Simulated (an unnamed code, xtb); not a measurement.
Species: RbI (charge 0, singlet). SMILES: [Rb][I]

Atoms: Rb1, I2. Bonds: Rb1-I2.

Optimised bond lengths (Å) and angles (degrees) at several levels: GFN1-xTB with xtb; GFN2-xTB with xtb; SVWN5/def2-TZVP with the unnamed code.

```csv
coordinate,GFN1-xTB,GFN2-xTB,SVWN5/def2-TZVP
Rb1-I2,3.232,3.254,3.174
```
